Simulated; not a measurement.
Species: Hf2.75+. Configuration: [Xe] 4f14 5d(up 1, down 0.25) (fractional occupations, a model configuration).

Method: scalar-relativistic Kohn-Sham, PBEsol, spin-polarised, spherical densities, point nucleus; computed with a radial shooting solver on a logarithmic mesh with Libxc functionals.

Energy parts (eV):
| part | energy |
|---|---|
| total | -410137.84 |
| kinetic | 449412.23 |
| electron-nucleus | -1010332.16 |
| Hartree | 159011.33 |
| exchange-correlation | -8229.25 |

Orbitals (lengths in bohr, moments of r in powers of bohr; <r^-3> diverges for s and p1/2; r(max) is where P^2 peaks):
orbital	occ.	eigenvalue (eV)	r(max)	<r^2>	<r^-3>
1s down	1	-65287.97	0.01190	0.0004951	-
1s up	1	-65287.97	0.01190	0.0004951	-
2s up	1	-11185.79	0.06808	0.007643	-
2s down	1	-11185.76	0.06808	0.007643	-
2p up	3	-9825.402	0.05568	0.006286	17780
2p down	3	-9825.379	0.05568	0.006286	17780
3s up	1	-2567.063	0.1922	0.04980	-
3s down	1	-2567.059	0.1922	0.04980	-
3p up	3	-2160.735	0.1898	0.05044	3921
3p down	3	-2160.731	0.1898	0.05044	3921
3d up	5	-1679.796	0.1546	0.04188	509.8
3d down	5	-1679.781	0.1546	0.04188	509.8
4s up	1	-536.1217	0.4374	0.2477	-
4s down	1	-536.1055	0.4374	0.2477	-
4p up	3	-402.8245	0.4583	0.2820	900.2
4p down	3	-402.8094	0.4583	0.2820	900.2
4d up	5	-230.6460	0.4710	0.3326	99.23
4d down	5	-230.6256	0.4710	0.3325	99.24
5s up	1	-91.2657	1.015	1.442	-
5s down	1	-90.9453	1.014	1.436	-
5p up	3	-59.6553	1.158	1.999	120.8
5p down	3	-59.1938	1.155	1.987	121.9
4f up	7	-40.9987	0.4544	0.5883	15.56
4f down	7	-40.9186	0.4543	0.5835	15.60
5d up	1	-24.6793	1.591	4.485	6.342
5d down	0.25	-24.0200	1.582	4.498	6.399

The highest occupied level is 5d down at -24.020 eV. The density falls to 0.001 e/bohr^3 at r = 3.37 bohr. Summed over all electrons, <r^2> = 35.04 bohr^2, which gives a Langevin (diamagnetic) susceptibility term of -27.7 x 10^-6 cm^3/mol.

The run behind this took 0.35 s (wall time) on one thread (processor not recorded).
